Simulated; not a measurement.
Problem. The mean radii <r> (bohr) of the occupied orbitals of an atom or ion are listed with their occupations. All-electron calculation, Dirac Kohn-Sham, RPBE, spin-unpolarised, spherical densities, finite nucleus; Fermi nuclear charge, rms radius of each element as measured or else 0.836 A^(1/3) + 0.57 fm. Program: a radial shooting solver on a logarithmic mesh with Libxc functionals.

| orbital | occ. | <r> |
|---|---|---|
| 1s1/2 | 2 | 0.01106 |
| 2s1/2 | 2 | 0.04547 |
| 2p1/2 | 2 | 0.03592 |
| 2p3/2 | 4 | 0.04810 |
| 3s1/2 | 2 | 0.1195 |
| 3p1/2 | 2 | 0.1111 |
| 3p3/2 | 4 | 0.1328 |
| 3d3/2 | 4 | 0.1136 |
| 3d5/2 | 6 | 0.1197 |
| 4s1/2 | 2 | 0.2570 |
| 4p1/2 | 2 | 0.2531 |
| 4p3/2 | 4 | 0.2937 |
| 4d3/2 | 4 | 0.2861 |
| 4d5/2 | 6 | 0.2974 |
| 4f5/2 | 6 | 0.2781 |
| 4f7/2 | 8 | 0.2834 |
| 5s1/2 | 2 | 0.5163 |
| 5p1/2 | 2 | 0.5285 |
| 5p3/2 | 4 | 0.6120 |
| 5d3/2 | 4 | 0.6599 |
| 5d5/2 | 6 | 0.6872 |
| 6s1/2 | 2 | 1.114 |
| 6p1/2 | 2 | 1.220 |
| 6p3/2 | 4 | 1.484 |
| 5f5/2 | 6 | 0.8878 |
| 5f7/2 | 8 | 0.9142 |
| 7s1/2 | 2 | 2.928 |
| 6d3/2 | 2 | 2.217 |

Name the element and its charge. Open shells, if any, fill j = l - 1/2 first.

Solution. Z = 105, dubnium, charge +1: Db+ in [Rn] 5f14 6d2 7s2. The 1s radius gives Z: for a bare nucleus <r> = (2 gamma + 1)/(2Z) with gamma = sqrt(1 - (Z/c)^2), 0.01088 bohr for Z = 105, and screening makes it slightly larger (0.01106 here). The occupations add up to 104, and the charge is Z minus that.

Cost: the calculation behind this needed 0.22 s of wall time on one thread (processor not recorded).
